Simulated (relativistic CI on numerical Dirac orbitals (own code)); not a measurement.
Calculated levels, No63+

Calculated at this level of theory: Dirac-Coulomb-Breit CI, KLI orbitals optimised for each configuration, model QED (radiative potential, 1s self-energy scaled to tabulated hydrogen-like ionisation energies), unscaled Slater integrals (own radial code, finite nucleus).

CI space (outside the closed core [Ar] 3d10): 4s²4p⁶4d³, 4s²4p⁶4d²4f, 4s²4p⁵4d⁴, 4s²4p⁵4d³4f, 4s4p⁶4d⁴, 4s4p⁶4d³4f, 4s²4p⁶4d4f5s, 4s²4p⁶4d²5s, 4s²4p⁶4d²5p, 4s²4p⁵4d³5s, 4s²4p⁶4d²5f, 4p⁶4d⁴4f, 4s4p⁶4d²4f5s, 4s²4p⁶4d5s5p, 4s²4p⁶4d²6s, 4s²4p⁶4d²6p, 4s²4p⁶4d²6f, 4s²4p⁶4d²7p, 4s²4p⁶4d4f², 4s²4p⁶4f³, 4s²4p⁵4d4f³, 4s4p⁶4d4f³, 4s²4p⁶4f²5s, 4p⁶4d⁵, 4p⁵4d⁶, 4p⁵4d⁵4f, 4s²4p⁶4d5s², 4s²4p⁶4f5s², 4s²4p⁵4d4f5s², 4s4p⁶4d4f5s². Double excitations out of closed p, d and f shells are left out; levels of such configurations are missing from the list, as are those of other unlisted configurations, and high levels can miss mixing partners. These lack a partner that the ground configuration has and come out too high: 4s²4p⁶4d²5p, 4s²4p⁵4d³5s, 4s²4p⁶4d²5f, 4s²4p⁶4d²6s, 4s²4p⁶4d²6p.

The lowest level is 4s²4p⁶4d³ ²D3/2, with 43 % of that term; Hund's rules for 4s²4p⁶4d³ give ⁴F with J = 3/2, of which the calculation keeps J, while another term leads.

| No. | Configuration | Term | J | E (10³ cm⁻¹) | % | Landé g | Lifetime (s) |
| --- | --- | --- | --- | --- | --- | --- | --- |
| 1 | 4s²4p⁶4d³ | ²D | 3/2 | 0.0 | 43 | 0.757 |  |
| 2 | 4s²4p⁶4d³ | ⁴F | 5/2 | 758.2 | 78 | 1.059 | 1.08e-07 |
| 3 | 4s²4p⁶4d³ | ⁴P | 3/2 | 785.9 | 38 | 1.149 | 1.40e-07 |
| 4 | 4s²4p⁶4d³ | ²H | 9/2 | 810.8 | 50 | 1.020 |  |
| 5 | 4s²4p⁶4d³ | ²G | 7/2 | 814.4 | 50 | 1.027 | 6.86e-05 |
| 6 | 4s²4p⁶4d³ | ⁴P | 1/2 | 815.6 | 55 | 1.768 | 3.76e-07 |
| 7 | 4s²4p⁶4d³ | ²D | 5/2 | 941.3 | 52 | 1.196 | 1.67e-06 |
| 8 | 4s²4p⁶4d³ | ⁴F | 7/2 | 1561.6 | 73 | 1.140 | 6.48e-08 |
| 9 | 4s²4p⁶4d³ | ⁴F | 9/2 | 1589.7 | 47 | 1.126 | 1.09e-07 |
| 10 | 4s²4p⁶4d³ | ⁴P | 3/2 | 1612.6 | 40 | 1.092 | 6.03e-08 |
| 11 | 4s²4p⁶4d³ | ⁴P | 5/2 | 1628.2 | 49 | 1.336 | 1.02e-07 |
| 12 | 4s²4p⁶4d³ | ²P | 1/2 | 1629.3 | 55 | 1.549 | 8.80e-08 |
| 13 | 4s²4p⁶4d³ | ²H | 11/2 | 1637.6 | 99 | 1.081 | 2.91e-07 |
| 14 | 4s²4p⁶4d³ | ²F | 7/2 | 1681.4 | 73 | 1.072 | 2.29e-07 |
| 15 | 4s²4p⁶4d³ | ²F | 5/2 | 1684.2 | 46 | 1.067 | 1.76e-07 |
| 16 | 4s²4p⁶4d³ | ²D | 3/2 | 1792.8 | 85 | 0.842 | 1.37e-07 |
| 17 | 4s²4p⁵4d⁴ | ²P° | 3/2 | 2214.1 | 20 | 1.383 | 3.47e-11 |
| 18 | 4s²4p⁶4d³ | ²G | 9/2 | 2394.5 | 46 | 1.176 | 5.81e-08 |
| 19 | 4s²4p⁶4d³ | ²P | 3/2 | 2462.7 | 46 | 1.173 | 5.62e-08 |
| 20 | 4s²4p⁶4d³ | ²D | 5/2 | 2515.5 | 57 | 1.177 | 5.13e-08 |
| 21 | 4s²4p⁵4d⁴ | ⁴D° | 5/2 | 2929.6 | 29 | 1.456 | 3.72e-11 |
| 22 | 4s²4p⁵4d⁴ | ⁴P° | 1/2 | 2977.1 | 27 | 1.689 | 2.08e-11 |
| 23 | 4s²4p⁵4d⁴ | ²D° | 3/2 | 2984.6 | 26 | 1.292 | 4.19e-11 |
| 24 | 4s²4p⁵4d⁴ | ²F° | 7/2 | 2985.0 | 25 | 1.209 | 4.25e-11 |
| 25 | 4s²4p⁵4d⁴ | ⁴F° | 9/2 | 2987.3 | 27 | 1.176 | 4.49e-11 |
| 26 | 4s²4p⁵4d⁴ | ²H° | 11/2 | 3015.0 | 30 | 1.133 | 8.10e-11 |
| 27 | 4s²4p⁵4d⁴ | ²G° | 7/2 | 3028.8 | 21 | 1.098 | 2.75e-11 |
| 28 | 4s²4p⁵4d⁴ | ²F° | 5/2 | 3054.8 | 24 | 1.036 | 2.42e-11 |
| 29 | 4s²4p⁵4d⁴ | ⁴D° | 3/2 | 3083.3 | 21 | 1.372 | 2.63e-11 |
| 30 | 4s²4p⁵4d⁴ | ⁴D° | 5/2 | 3096.3 | 22 | 1.205 | 1.54e-11 |
| 31 | 4s²4p⁵4d⁴ | ²G° | 9/2 | 3114.2 | 32 | 1.110 | 7.32e-11 |
| 32 | 4s²4p⁵4d⁴ | ²F° | 7/2 | 3132.1 | 25 | 1.130 | 4.82e-11 |
| 33 | 4s²4p⁵4d⁴ | ²F° | 5/2 | 3137.5 | 26 | 0.889 | 2.09e-12 |
| 34 | 4s²4p⁵4d⁴ | ²D° | 3/2 | 3183.8 | 27 | 0.823 | 1.47e-12 |
| 35 | 4s²4p⁵4d⁴ | ⁴D° | 1/2 | 3190.6 | 25 | 0.744 | 9.68e-13 |
| 36 | 4s²4p⁶4d²4f | ⁴H° | 7/2 | 3303.5 | 44 | 0.816 | 2.22e-10 |
| 37 | 4s²4p⁶4d²4f | ⁴I° | 9/2 | 3312.7 | 57 | 0.814 | 1.76e-10 |
| 38 | 4s²4p⁶4d²4f | ²P° | 1/2 | 3461.6 | 31 | 0.733 | 3.36e-13 |
| 39 | 4s²4p⁶4d²4f | ²F° | 5/2 | 3480.4 | 41 | 0.849 | 1.78e-10 |
| 40 | 4s²4p⁶4d²4f | ²F° | 7/2 | 3600.5 | 22 | 1.089 | 7.68e-12 |
| 41 | 4s²4p⁶4d²4f | ⁴F° | 5/2 | 3621.2 | 19 | 1.159 | 5.22e-12 |
| 42 | 4s²4p⁶4d²4f | ⁴P° | 3/2 | 3630.8 | 20 | 1.440 | 4.26e-12 |
| 43 | 4s²4p⁶4d²4f | ⁴I° | 11/2 | 3632.1 | 26 | 1.022 | 9.30e-12 |
| 44 | 4s²4p⁶4d²4f | ⁴H° | 9/2 | 3635.9 | 27 | 1.045 | 9.27e-12 |
| 45 | 4s²4p⁶4d²4f | ²D° | 3/2 | 3699.6 | 27 | 0.853 | 1.45e-13 |

Energies count from the lowest computed level; ° marks odd parity; lifetimes are radiative, by E1, M1, E2, M2, E3 decay to levels of this space only; some are left blank where a channel outside the calculation adds to the decay or the decay crosses a small, uncertain gap.

The mean weight of the leading LS term, summed over parents, in these 45 levels is 40 %, and that of the leading jj configuration (from the same eigenvectors) 93 %, so jj coupling describes them better and the LS labels are nominal.

At this charge energies of transitions that change n are usually good to better than 1 %, and those within a shell (Δn = 0) to a few per cent.

LS names give the leading component of a level, which can be under half, so a name can repeat, a term be missing and a line seem to break the LS rules.

The calculation behind this took 9.9 s of wall time on one thread of Intel Xeon 6975P-C (Granite Rapids). The host was shared, so the time is rough.
